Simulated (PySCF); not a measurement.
Input for PySCF:
```python
from pyscf import gto, scf, cc

mol = gto.Mole()
mol.atom = '''
    N     1.778911    0.550319   -0.017299
    C     0.528591    0.367345    0.525254
    C    -0.528591   -0.367345   -0.525254
    N    -1.778911   -0.550319    0.017299
    H     2.435603   -0.214691   -0.053969
    H     1.954778    1.321030   -0.644121
    H     0.060921    1.322367    0.768963
    H     0.567518   -0.295666    1.390746
    H    -0.060921   -1.322367   -0.768963
    H    -0.567518    0.295666   -1.390746
    H    -2.435603    0.214691    0.053969
    H    -1.954778   -1.321030    0.644121
'''
mol.basis = '3-21g'
mol.charge = 1
mol.spin = 1
mol.verbose = 4
mol.build()

mf = scf.UHF(mol)
mf.kernel()

mycc = cc.CCSD(mf)
mycc.diis_space = 10
mycc.kernel()
et = mycc.ccsd_t()
print('E(CCSD(T)) = %.10f' % (mycc.e_tot + et))
mf.analyze()
```

### Question
Give the total energy at the level CCSD(T)/3-21G (PySCF).

### Answer
-188.4100 Eh

### Question
Estimate the number of basis functions that CCSD(T)/3-21G returns for this input.

### Answer
52

### Question
Estimate the SCF-reference HOMO energy that CCSD(T)/3-21G returns for this input.

### Answer
-14.11 eV

### Question
What coupled-cluster correlation energy (without the perturbative part) does CCSD(T)/3-21G give?

### Answer
-0.4457 Eh

### Question
Predict the MP2 correlation energy from CCSD(T)/3-21G.

### Answer
-0.4082 Eh

These values belong to the state on which the SCF converged, which isn't shown to be the lowest.
